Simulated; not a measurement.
Mulliken charges of `Cl[Si]1(Cl)CC1` from ωB97M-V/def2-TZVPP (PBE0-D4/def2-TZVP geometry).

```
atom   x (Å)   y (Å)   z (Å)  charge (e)
 Cl1   0.227  -2.362  -1.355      -0.173
 Si2   0.570  -0.830  -0.067       0.488
 Cl3   2.210  -1.207   1.071      -0.173
  C4   0.114   0.869  -0.504      -0.293
  C5  -0.802   0.161   0.582      -0.293
  H6   0.705   1.705  -0.141       0.111
  H7  -0.368   1.079  -1.454       0.111
  H8  -1.821  -0.044   0.269       0.111
  H9  -0.748   0.581   1.582       0.111
```

**Question.** By hand: the dipole of these point charges (1 e Å = 4.8032 D).

**Answer.** Σ q r = (-0.190, 0.279, 0.022) e Å, of length 0.338 e Å = 1.62 D.

**Question.** How does the dipole of the full density compare? (An estimate is asked.)

**Answer.** Computed: (-0.144, 0.212, 0.017) e Å, 1.23 D; the point charges give 1.32 times that, at 0° from its direction.

Point charges leave out the atoms' own dipoles, such as those of lone pairs, and Mulliken's split depends on the basis, so the two needn't agree.

Wall-clock times of runs on this molecule (9 atoms): PBE0-D4/def2-TZVPP single point, 3.9 s; B97M-V/def2-TZVPP single point, 11 s; PBE0-D4/def2-TZVP relaxation, 29 s; PBE0-D4/def2-TZVP vibrational analysis, 2.7 min. They ran on 4 threads of Arm Neoverse V1. The hosts were shared with other jobs. The program was a development build.
